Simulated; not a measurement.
Input:

Input:
```yaml
crystal:
  periodic: [false, false, false]
  atoms:
    - {symbol: Ba, position_ang: [-0.00000000, -0.00000000, -0.31928863]}
    - {symbol: O, position_ang: [0.00000000, 0.00000000, 1.88015449]}
    - {symbol: H, position_ang: [0.00000000, 0.00000000, 2.83892715]}
basis:
  gaussian:
    orbitals: def2-TZVP
hamiltonian:
  xc: {name: r2SCAN}
magnetization: {spin_polarized: true, initial_magnetization: 1}
relax: {f_tol: 0.003, max_steps: 100}
```

Problem. What final total energy does it print?

Solution. -101.35490 Eh (r2SCAN/def2-TZVP). The basis has 77 functions.
